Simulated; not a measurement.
Am II, 94 electrons, occupied as [Rn] 5f7 7s1.

All-electron calculation, scalar-relativistic Kohn-Sham, MS2 meta-GGA, spin-unpolarised, spherical densities, finite nucleus; meta-GGA in the generalised Kohn-Sham scheme; Fermi nuclear charge, rms radius 5.9048 fm. Program: a radial shooting solver on a logarithmic mesh with Libxc functionals.

Energy parts (eV):
| part | energy |
|---|---|
| total | -826282.98 |
| kinetic | 983951.36 |
| electron-nucleus | -2102374.15 |
| Hartree | 305693.93 |
| exchange-correlation | -13554.12 |

Orbitals (lengths in bohr, moments of r in powers of bohr; r(max) is where P^2 peaks):
orbital  occ.  eigenvalue (eV)    r(max)       <r^4>
1s          2        -125478.9  0.007657   1.649e-07
2s          2        -23772.80   0.04592  0.00002219
2p          6        -19527.33   0.03962  0.00002089
3s          2        -6074.057    0.1302   0.0007802
3p          6        -4902.291    0.1338   0.0009547
3d         10        -3933.147    0.1096   0.0007415
4s          2        -1584.554    0.2896     0.01547
4p          6        -1201.604    0.3108     0.02180
4d         10        -832.0790    0.3136     0.02718
4f         14        -447.7406    0.2710     0.02977
5s          2        -359.5899    0.5969      0.2692
5p          6        -240.0270    0.6645      0.4463
5d         10        -117.8414    0.7461      0.8978
5f          7          -8.8019    0.9584       13.27
6s          2         -56.9308     1.267       6.730
6p          6         -29.2561     1.529       17.75
6d          0          -6.7257     2.315       217.7
7s          1          -8.9632     3.253       357.6
7p          0          -4.9805     4.456        1263

The highest occupied level is 5f at -8.802 eV. For comparison, the ionisation energy in NIST's Atomic Spectra Database is 11.7 eV (semi-empirical). In exact Kohn-Sham theory the highest level is minus the ionisation energy, but local and semilocal functionals leave it too shallow, through self-interaction and a potential that decays too fast; potentials with the right tail come closer. Summed over all electrons, <r^2> = 72.81 bohr^2, which gives a Langevin (diamagnetic) susceptibility term of -57.7 x 10^-6 cm^3/mol. The density falls to 0.001 e/bohr^3 at r = 4.53 bohr. The electron density at the nucleus is 8.747e+06 e/bohr^3 (large components only).

Beside tabulated values, note that spin-unpolarised runs miss the spin-polarisation part of the exchange energy of open shells, and scalar-relativistic runs lack spin-orbit coupling.

The run behind this took 0.19 s on one thread (processor not recorded).
